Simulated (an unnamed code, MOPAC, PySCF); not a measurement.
Species: CH3Si, charge 1, multiplicity 1. SMILES of the parent species: [SiH]=C
Coordinates optimised at B3LYP-D3(BJ)/def2-TZVP (unnamed code):
```xyz
5

C     -1.0478     0.1093    -0.3726
Si     0.5592    -0.0562     0.2529
H     -1.7536    -0.7223    -0.3102
H     -1.5393     1.0850    -0.3827
H      1.7514    -0.2322    -0.6116
```
Charge +1, spin multiplicity 1.

Unscaled harmonic wavenumbers (cm⁻¹) in rising order, each level at the stationary point that it reaches from this structure (no distance between atoms moves by over 0.3 Å); the order of modes can differ between levels, and a negative number is imaginary. B3LYP-D3(BJ)/def2-TZVP (PySCF, at the structure above): 315, 400, 742, 863, 903, 1357, 2214, 3072, 3150.

PM7 (MOPAC): 331, 489, 645, 856, 992, 1133, 2306, 2508, 2624. Zero-point energy 17.0 against 18.6 kcal/mol; where all levels lie over 400 cm⁻¹, the wavenumbers are on average 0.963 times those of B3LYP-D3(BJ)/def2-TZVP.

HF/3-21G (unnamed code): 201, 554, 811, 844, 1081, 1523, 2324, 3235, 3329. Zero-point energy 19.9 against 18.6 kcal/mol; where all levels lie over 400 cm⁻¹, the wavenumbers are on average 1.117 times those of B3LYP-D3(BJ)/def2-TZVP.
